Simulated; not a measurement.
All-electron atom: Cs+ in [Xe]. Method: scalar-relativistic Kohn-Sham, LB94 model potential, spin-polarised, spherical densities, finite nucleus; Fermi nuclear charge, rms radius 4.8041 fm; computed with a radial shooting solver on a logarithmic mesh with Libxc functionals.

Radial electron density D(r) = 4 pi r^2 rho(r):

r (bohr)  D(r) (e/bohr)
0.001607          5.029
0.001841          6.287
0.002127          7.931
0.002456          9.957
0.002814          12.28
0.00325           15.23
0.003753          18.76
0.0043            22.66
0.004966          27.41
0.005735          32.79
0.00657           38.38
0.007588          44.68
0.008763          51.16
0.01004           57.12
0.01159           62.86
0.01339           67.54
0.01534           70.57
0.01772           71.97
0.02046           71.44
0.02344           69.43
0.02707           66.47
0.03127           63.85
0.03582           62.96
0.04137           64.89
0.04778           70.21
0.05474           77.68
0.06321           86.17
0.07301           92.33
0.08364           93.57
0.0966            89.08
0.1116            80.36
0.1278            72.02
0.1476            67.51
0.1705            69.47
0.1953            75.15
0.2255            79.38
0.2605            75.95
0.2984            64.28
0.3447            47.36
0.398             33.26
0.456             27.30
0.5267            28.07
0.6082            30.90
0.6968            30.76
0.8048            26.22
0.9294            19.26
1.065             13.29
1.23              9.235
1.42              7.277
1.627             6.301
1.879             5.288
2.17              4.012
2.486             2.725
2.871             1.555
3.316            0.7454
3.799            0.3114
4.388           0.09972
5.067           0.02484
5.805          0.005136
6.705         0.0007047

D(r) has 4 maxima, at r = 0.0183, 0.0804, 0.229, 0.648 bohr, and minima at 0.0353, 0.151, 0.478 bohr, inside which lie 1.97, 11.18, 29.06 electrons.

Timing: the calculation behind this took 0.21 s on one thread (processor not recorded).
